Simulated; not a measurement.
Values are calculated unless marked as measured or tabulated.
Species: Ac+. Configuration: [Rn] 7s2 (the NIST ground configuration). Level of theory: scalar-relativistic Kohn-Sham, LDA (Slater exchange, Perdew-Wang correlation), spin-unpolarised, spherical densities, finite nucleus; Fermi nuclear charge, rms radius 5.6697 fm (a radial shooting solver on a logarithmic mesh with Libxc functionals). Some entries of the table are withheld. Estimate them.

| orbital | occ. | eigenvalue (eV) | <r^2> (bohr^2) | <r> (bohr) |
|---|---|---|---|---|
| 1s | 2 | -106916.6 | 0.0002876 | 0.01434 |
| 2s | 2 | -19747.54 | 0.004316 | 0.06025 |
| 2p | 6 | -16602.06 | 0.003793 | 0.05564 |
| 3s | 2 | -4929.811 | 0.02765 | (1) |
| 3p | 6 | (2) | 0.02928 | 0.1588 |
| 3d | 10 | -3240.574 | 0.02432 | (3) |
| 4s | 2 | -1229.378 | 0.1289 | 0.3380 |
| 4p | 6 | -940.8815 | 0.1494 | 0.3628 |
| 4d | 10 | -636.2780 | 0.1641 | 0.3775 |
| 4f | 14 | -308.3270 | 0.1688 | 0.3788 |
| 5s | 2 | -269.7548 | 0.5697 | (4) |
| 5p | 6 | -182.3357 | 0.7267 | 0.8045 |
| 5d | 10 | -87.3966 | 1.050 | 0.9609 |
| 6s | 2 | -47.8824 | 2.835 | 1.593 |
| 6p | 6 | -27.2062 | 4.301 | 1.956 |
| 7s | 2 | -9.4669 | 17.01 | 3.906 |

Answer. 
(1) 3s <r> (bohr): 0.1554
(2) 3p eigenvalue (eV): -4048.469
(3) 3d <r> (bohr): 0.1443
(4) 5s <r> (bohr): 0.7139

The run behind this took 0.19 s on one thread (processor not recorded).
